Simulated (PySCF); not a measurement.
Problem. What does the PBE0-D3(BJ)/def2-SVP structure of `[H][Pd]([H])(<-[C-]#[N+]C)<-[C-]#[N+]C` (trans-PdH2(CNMe)2) look like in three dimensions? (Singlet state.)

Solution. 
```
atom  x, y, z in Å
Pd1    0.005   -0.005    0.002
H2     1.638   -0.009   -0.005
C3     0.007    1.923   -0.006
N4     0.007    3.091   -0.012
C5     0.001    4.494   -0.021
H6     0.823    4.874   -0.645
H7     0.132    4.876    1.002
H8    -0.954    4.869   -0.419
H9    -1.627   -0.002    0.010
C10   -0.001   -1.933    0.009
N11   -0.007   -3.101    0.016
C12   -0.012   -4.504    0.028
H13   -0.077   -4.887   -1.001
H14   -0.878   -4.876    0.595
H15    0.910   -4.886    0.491
```

Orientation and origin are arbitrary. Atoms count from 1 in this order. Pd1 (palladium bonded to 2 C and 2 H) is square planar (angles from 89.9° to 180.0°). The C–N distances run from 1.168 Å (C3–N4) to 1.403 Å (N4–C5), a spread of 0.235 Å. The 7 heavy atoms lie on one line within 0.05 Å.

Bonds between heavy atoms (Å): Pd1–C3 1.929, Pd1–C10 1.928, C3–N4 1.168, N4–C5 1.403, C10–N11 1.168, N11–C12 1.403.

Computed, not measured: PySCF, PBE0-D3(BJ)/def2-SVP geometry optimisation, gas phase, def2 core potentials past Kr.

Point group: near C2h, missed by 0.16 Å at most; the miss may be what the optimiser left on a soft mode. Whether it is a minimum is left open (no frequencies).

Time and hardware: the PBE0-D3(BJ)/def2-SVP geometry optimisation behind this (15 atoms in its input) took 3 min of wall time on one thread of Arm Neoverse N1, with a peak memory of 0.58 GiB. The host was shared with other jobs.
